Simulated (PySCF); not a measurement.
Ranking problems on computed properties.

All species are isolated and taken at one optimised geometry, non-relativistic unless stated. Electronic properties by PySCF.

The conformers computed, where there is a choice (atom-mapped SMILES and torsion angles):
- `[CH3:1][O:2][C@@H:3]1[C@@H:4]2[CH2:5][C@H:6]12`: C1–O2–C3–C4 -79°
- `[H]/[C:1]=[CH:2]\[CH:3]=[C:4]=[S:5]`: C1–C2–C3–C4 180°
- `[OH:1][CH2:2][CH2:3][C-:4]1[CH:5][CH2:6]1`: O1–C2–C3–C4 48°, C2–C3–C4–C5 -174°, H–O1–C2–C3 -28°
- `[CH2:1][c:2]1[cH:3][cH:4][c:5]([O:6][CH3:7])[s:8]1`: C4–C5–O6–C7 180°
- `[CH3:1][C:2]([O-:3])[CH:4]1[CH2:5][CH2:6]1`: C1–C2–C4–C5 -41°
- `[CH2+:1][CH:2][SiH2:3][SiH2:4][SiH2:5][SiH3:6]`: C1–C2–Si3–Si4 -110°, C2–Si3–Si4–Si5 -86°, Si3–Si4–Si5–Si6 177°
- `[CH:1]#[C:2][Si@@H:3]([SiH3:4])[NH:5][CH3:6]`: C2–Si3–N5–C6 -76°
- `[F:1][CH:2][CH2:3][CH2:4][CH2:5][SiH3:6]`: F1–C2–C3–C4 70°, C2–C3–C4–C5 66°, C3–C4–C5–Si6 -55°

Problem. Rank by smallest rotational constant, lowest first (GFN2-xTB).
A. `c1cc(sc1OC)[CH2]` [radical]
B. `[CH2+][CH][SiH2][SiH2][SiH2][SiH3]` [radical]
C. `C[C]([O-])C1CC1` [radical]
D. `[H]/[C]=C\C=C=S` [radical]
E. `CO[C@@H]1[C@@H]2C[C@@H]21`
F. `OCC[C-]1[CH]C1` [radical]
G. `C#C[Si@@H]([SiH3])NC`

Solution. B (0.486 GHz), A (1.002 GHz), G (1.183 GHz), D (1.575 GHz), F (2.018 GHz), C (2.199 GHz), E (2.594 GHz).

Problem. Rank by isotropic g value, lowest first (unrestricted B3LYP/pcH-1, mean-field spin–orbit at GFN2-xTB geometries).
A. `s1c(ccc1OC)[CH2]` [radical]
B. `F[CH]CCC[SiH3]` [radical]
C. `OCC[C-]1[CH]C1` [radical]
D. `[CH2+][CH][SiH2][SiH2][SiH2][SiH3]` [radical]

Solution. C (2.00264), A (2.00312), B (2.00375), D (2.01056).

Problem. Give the two extremes of that set as shifts from the free-electron value 2.002319.

Solution. `OCC[C-]1[CH]C1` [charge -1 and doublet state]: +320 ppm; `[CH2+][CH][SiH2][SiH2][SiH2][SiH3]` [charge +1 and doublet state]: +8240 ppm.

Timing: 8 timed runs behind this (inputs of 8 to 18 atoms) took 17 s to 2.2 min of wall time each (median 38 s), on one thread of various Arm Neoverse and Intel Xeon processors (where recorded). Some hosts were shared with other jobs, which can slow a run.
